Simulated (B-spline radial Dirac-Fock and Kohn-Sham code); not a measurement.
## Subshell cross sections of Cf³⁺, photon energy 9700 eV

System: californium as Cf³⁺, 1s2 2s2 2p6 3s2 3p6 3d10 4s2 4p6 4d10 4f14 5s2 5p6 5d10 5f9 6s2 6p6.

The run's input, task.json:

```json
{"items": [{
  "Z": 98,
  "q": 3,
  "cfg": [[1, 0, 2], [2, 0, 2], [2, 1, 6], [3, 0, 2], [3, 1, 6], [3, 2, 10], [4, 0, 2], [4, 1, 6], [4, 2, 10], [4, 3, 14], [5, 0, 2], [5, 1, 6], [5, 2, 10], [5, 3, 9], [6, 0, 2], [6, 1, 6]],
  "A": 251,
  "rrms": 5.8435,
  "do": ["binding", "quiet", "photo"],
  "hv": [39.8, 68.2, 81.9, 112.0, 130.0, 133.0, 313.0, 562.0, 574.0, 753.0, 1020.0, 1900.0, 1990.0, 2530.0, 4680.0, 9700.0, 13000.0, 13900.0, 16500.0, 25100.0, 43100.0, 43500.0, 45400.0, 86000.0]
}]}
```

Command: `python xray_run.py task.json out`

Level of theory: Dirac-Hartree-Slater photoionisation with all multipoles and Dirac-Fock thresholds; a radial atomic solver. The asymmetry parameter β is from the dipole term alone. Kinetic energies are from the vacuum level. Open shells are spread statistically over j, without multiplet splitting.

| subshell | electrons | binding (eV) | kinetic (eV) | σ (kb) | β |
| --- | --- | --- | --- | --- | --- |
| 3s | 2 | 6805.4 | 2894.6 | 5.72 | 1.70 |
| 3p1/2 | 2 | 6391.3 | 3308.7 | 8.70 | 1.50 |
| 3p3/2 | 4 | 5163.1 | 4536.9 | 18.4 | 1.58 |
| 3d3/2 | 4 | 4523.0 | 5177.0 | 16.6 | 1.30 |
| 3d5/2 | 6 | 4286.2 | 5413.8 | 21.0 | 1.25 |
| 4s | 2 | 1857.9 | 7842.1 | 1.91 | 1.75 |
| 4p1/2 | 2 | 1666.9 | 8033.1 | 2.56 | 1.68 |
| 4p3/2 | 4 | 1333.8 | 8366.2 | 4.87 | 1.74 |
| 4d3/2 | 4 | 1032.9 | 8667.1 | 3.59 | 1.42 |
| 4d5/2 | 6 | 973.1 | 8726.9 | 4.53 | 1.28 |
| 4f5/2 | 6 | 575.1 | 9124.9 | 0.827 | 0.90 |
| 4f7/2 | 8 | 559.3 | 9140.7 | 0.987 | 0.85 |
| 5s | 2 | 458.4 | 9241.6 | 0.544 | 1.76 |
| 5p1/2 | 2 | 379.0 | 9321.0 | 0.673 | 1.70 |
| 5p3/2 | 4 | 295.8 | 9404.2 | 1.23 | 1.77 |
| 5d3/2 | 4 | 177.2 | 9522.8 | 0.754 | 1.44 |
| 5d5/2 | 6 | 164.6 | 9535.4 | 0.941 | 1.28 |
| 5f5/2 | 3.86 | 38.43 | 9661.6 | 0.0686 | 0.89 |
| 5f7/2 | 5.14 | 36.66 | 9663.3 | 0.0799 | 0.84 |
| 6s | 2 | 93.90 | 9606.1 | 0.115 | 1.76 |
| 6p1/2 | 2 | 67.77 | 9632.2 | 0.122 | 1.70 |
| 6p3/2 | 4 | 53.18 | 9646.8 | 0.199 | 1.77 |

Branching ratios of the spin-orbit partners (statistical value in brackets): 3p 2.11 (2.00), 3d 1.27 (1.50), 4p 1.90 (2.00), 4d 1.26 (1.50), 4f 1.19 (1.33), 5p 1.82 (2.00), 5d 1.25 (1.50), 5f 1.16 (1.33), 6p 1.63 (2.00).

Run: 13 s of CPU time on 1 thread of Neoverse-N1 (shared host), peak memory 0.49 GiB.

Values without a named source are computed, but for edge energies of neutral atoms, which are taken from tables.
